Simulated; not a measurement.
Isoelectronic series with 42 electrons, all held in the configuration [Kr] 4d5 5s1, which need not be the ground one along the series. All-electron calculation, scalar-relativistic Kohn-Sham, r2SCAN, spin-polarised, spherical densities, finite nucleus; open shells are filled with parallel spins first (spin-orbit coupling, left out, can overturn this in heavy ions); meta-GGA in the generalised Kohn-Sham scheme; Fermi nuclear charge, rms radius of each element as measured or else 0.836 A^(1/3) + 0.57 fm. Program: a radial shooting solver on a logarithmic mesh with Libxc functionals. Total energies (hartree) and mean radii <r> (bohr):

ion    E (hartree)   4d up   5s up
Mo     -4049.36168   1.955   3.418
Sn8+   -6157.35311  0.9417   1.660
Ce16+   -8764.9380  0.6688   1.164
Dy24+  -11895.9983  0.5241  0.9027
W32+   -15583.5125  0.4323  0.7366
Pb40+  -19870.9801  0.3680  0.6198
Th48+  -24815.8082  0.3204  0.5322
Cf56+  -30497.7441  0.2835  0.4633
Sg64+  -37025.6853  0.2540  0.4071
Fl72+  -44557.5827  0.2299  0.3596

4d up drops below 5s up between Mo and Sn8+.

Run times: 10 timed runs behind this needed 0.16 to 0.2 s of wall time each (median 0.17 s), on one thread (processor not recorded).
